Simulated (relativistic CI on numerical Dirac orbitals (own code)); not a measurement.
Method of calculation: Dirac-Coulomb-Breit CI, KLI orbitals optimised for each configuration, a model potential for QED, unscaled Slater integrals (own radial code, finite nucleus).

CI space (outside the closed core 1s2): 2s2 2p2, 2s 2p3, 2p4, 2s2 2p 3s, 2s2 2p 3p, 2p3 3s, 2s2 2p 3d, 2p3 3p, 2p3 3d, 2s 2p2 3s, 2s 2p2 3p, 2s 2p2 3d, 2s2 2p 4s, 2s2 2p 4p, 2s2 2p 4d, 2s2 2p 4f, 2s2 3s2, 2s2 3s 3p, 2s2 3s 3d, 2s2 2p 5s, 2s2 3p2, 2s2 2p 5p, 2s2 2p 5d, 2s2 2p 5f, 2s2 2p 5g, 2s2 3p 3d, 2s 2p2 4s, 2s 2p 3s2, 2s2 3d2, 2s 2p2 4p, 2s 2p2 4d, 2s 2p2 4f, 2s 2p 3s 3p, 2s 2p 3s 3d, 2s 2p 3p2, 2s 2p 3p 3d. Levels of other configurations are missing.

At this charge energies of transitions that change n are usually good to better than 1 %, and those within a shell (Δn = 0) to a few per cent.

Outline of the computed level scheme of Cf XCIII. Lowest level of each configuration: 2s2 2p2 3P_0 at 0.0 eV; 2s 2p3 3P°_2 at 5980.3 eV; 2p4 3P_2 at 12151.7 eV; 2s2 2p 3s 3P°_0 at 20892.8 eV; 2s2 2p 3p 3D_1 at 21030.8 eV; 2s 2p2 3s 5P_1 at 21361.0 eV; 2s 2p2 3p 3P°_1 at 21514.8 eV; 2s2 2p 3d 3F°_2 at 22777.0 eV; 2s 2p2 3d 3D_1 at 23249.5 eV.

Some strong electric-dipole decays among the lowest 45 levels: 2s2 2p 3d 3D°_1 → 2s2 2p2 3P_0 (7.0e+15 s⁻¹); 2s 2p2 3d 3D_3 → 2s 2p3 3P°_2 (4.9e+15 s⁻¹); 2s2 2p 3d 3F°_3 → 2s2 2p2 1D_2 (4.9e+15 s⁻¹); 2s 2p2 3d 3D_2 → 2s 2p3 1P°_1 (4.4e+15 s⁻¹); 2s2 2p 3d 3P°_2 → 2s2 2p2 3P_1 (2.9e+15 s⁻¹); 2s 2p2 3p 3P°_1 → 2s2 2p2 3P_0 (1.9e+15 s⁻¹); 2s 2p2 3p 3P°_2 → 2s2 2p2 3P_1 (1.6e+15 s⁻¹); 2s 2p2 3p 3D°_1 → 2s2 2p2 3P_0 (1.3e+15 s⁻¹).

LS names give the leading component of a level, which can be under half, so a name can repeat, a term be missing and a line seem to break the LS rules.

Timing: the run behind this took 3.4 s of wall time on one thread (processor not recorded).
